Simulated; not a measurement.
Reaction (redistribution): `C[O][Ga]([OH])[O]C` + `[SH][GaH][SH]` → `C[O][Ga]([SH])[O]C` + `[OH][GaH][SH]`

Computed with an electronic-structure code on PBE0-D4/def2-TZVP structures; ΔE is electronic, products minus reactants. CCSD(T)/CBS is the MP2 limit (def2-TZVPP, def2-QZVPP) plus CCSD(T) − MP2 in def2-TZVPP, frozen cores. Functionals use def2-TZVPP. B3LYP here is the variant with VWN-RPA as its local correlation; programs differ in this. For Ga outer-core shells are correlated without core-valence functions, which leaves a few kJ/mol of doubt a bond. Scalar relativity is left out up to krypton. Each species was taken in one conformer, which may not be the lowest.

Problem. Is it downhill or uphill in electronic energy at CCSD(T)/CBS, and by how much? (Estimate.)

Solution. The calculation gave: Downhill: ΔE = -0.04 eV.

Problem. What do these levels give: r2SCAN-D4, PBE0-D4, ωB97X-V, ωB97M-V, r2SCAN, PBE0, B3LYP, MP2/def2-TZVPP, HF/def2-QZVPP, MP2/def2-QZVPP, HF/CBS(def2), CCSD/CBS(def2)? (An estimate is asked.)

Solution. Computed: r2SCAN-D4 -0.06, PBE0-D4 -0.05, ωB97X-V -0.05, ωB97M-V -0.05, r2SCAN -0.06, PBE0 -0.04, B3LYP -0.04, MP2/def2-TZVPP -0.04, HF/def2-QZVPP 0.00, MP2/def2-QZVPP -0.04, HF/CBS(def2) 0.00, CCSD/CBS(def2) -0.03 eV.

Largest T1 diagnostic among the species: 0.014.

In def2-TZVPP, CCSD(T) changes the Hartree–Fock value by −0.04 eV (the triples alone add −0.01 eV) and MP2 changes it by −0.04 eV.

Wall times of runs on species here (6 to 13 atoms): PBE0-D4/def2-TZVPP single point (4 runs), 1.8 to 3.8 s each on 2 threads, plus one NVIDIA H100 GPU for 2 of the runs; PBE0-D4/def2-TZVP vibrational analysis (2 runs), 51 s to 2 min each on 2 threads. The processor was AMD EPYC 7R13 (where recorded). Some hosts and some GPUs were shared, so the times are rough. The program was a development build.
